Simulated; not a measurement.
Ir I, 77 electrons, occupied as [Xe] 4f14 5d7 6s1 6p1 (not the ground configuration). Method: Dirac Kohn-Sham, BLYP, spin-unpolarised, spherical densities, finite nucleus; open shells fill j = l - 1/2 first; Fermi nuclear charge, rms radius 5.4032 fm; computed with a radial shooting solver on a logarithmic mesh with Libxc functionals.

Normalised radial functions P(r) = r R(r) (large component), r in bohr:

r,5p3/2,5d3/2,5d5/2
0.0006515,0.0006,0.0000,0.0000
0.0007646,0.0008,0.0000,0.0000
0.0008972,0.0010,0.0000,0.0000
0.001053,0.0014,0.0000,0.0000
0.001236,0.0019,0.0000,0.0000
0.00145,0.0025,0.0000,0.0000
0.001702,0.0034,0.0001,0.0000
0.001997,0.0046,0.0001,0.0000
0.002343,0.0061,0.0001,0.0000
0.00275,0.0082,0.0002,0.0001
0.003227,0.0110,0.0002,0.0001
0.003817,0.0148,0.0004,0.0002
0.00448,0.0196,0.0005,0.0003
0.005257,0.0258,0.0008,0.0005
0.006169,0.0339,0.0011,0.0007
0.007239,0.0441,0.0017,0.0011
0.008496,0.0571,0.0025,0.0017
0.00997,0.0731,0.0037,0.0027
0.0117,0.0926,0.0055,0.0041
0.01373,0.1159,0.0082,0.0062
0.01611,0.1428,0.0120,0.0094
0.01891,0.1727,0.0175,0.0141
0.02219,0.2040,0.0252,0.0208
0.02604,0.2344,0.0360,0.0303
0.03056,0.2597,0.0507,0.0434
0.03586,0.2745,0.0701,0.0611
0.04208,0.2721,0.0949,0.0840
0.04938,0.2453,0.1254,0.1126
0.05795,0.1879,0.1605,0.1462
0.068,0.0971,0.1980,0.1828
0.0798,-0.0230,0.2330,0.2182
0.09365,-0.1589,0.2586,0.2457
0.1108,-0.2920,0.2649,0.2564
0.13,-0.3750,0.2407,0.2387
0.1526,-0.3801,0.1789,0.1851
0.179,-0.2842,0.0774,0.0924
0.2101,-0.0900,-0.0556,-0.0330
0.2465,0.1649,-0.1995,-0.1728
0.2893,0.4097,-0.3233,-0.2977
0.3395,0.5595,-0.3921,-0.3740
0.3984,0.5459,-0.3776,-0.3728
0.4676,0.3471,-0.2691,-0.2811
0.5487,0.0011,-0.0783,-0.1071
0.6439,-0.4066,0.1636,0.1216
0.7556,-0.7730,0.4140,0.3651
0.8867,-1.0131,0.6301,0.5819
1.041,-1.0852,0.7788,0.7384
1.221,-1.0002,0.8439,0.8164
1.433,-0.8099,0.8284,0.8161
1.682,-0.5808,0.7497,0.7521
1.973,-0.3692,0.6319,0.6462
2.316,-0.2070,0.4984,0.5206
2.718,-0.1013,0.3681,0.3939
3.215,-0.0406,0.2489,0.2742
3.773,-0.0143,0.1589,0.1809
4.427,-0.0041,0.0934,0.1104
5.195,-0.0009,0.0500,0.0617
6.097,-0.0002,0.0239,0.0311
7.155,0.0000,0.0101,0.0139
8.396,0.0000,0.0036,0.0054
9.853,0.0000,0.0011,0.0018
11.56,0.0000,0.0003,0.0005
13.57,0.0000,0.0001,0.0001
15.92,0.0000,0.0000,0.0000

5p3/2: eigenvalue -52.086 eV, 3 radial nodes at r = 0.0776, 0.223, 0.549 bohr, <r> = 1.16 bohr, 90 % of the charge inside 1.70 bohr. 5d3/2: eigenvalue -9.005 eV, 2 radial nodes at r = 0.197, 0.579 bohr, <r> = 1.67 bohr, 90 % of the charge inside 2.62 bohr. 5d5/2: eigenvalue -7.770 eV, 2 radial nodes at r = 0.202, 0.593 bohr, <r> = 1.74 bohr, 90 % of the charge inside 2.75 bohr.

The calculation behind this took 0.23 s (wall time) on one thread (processor not recorded).
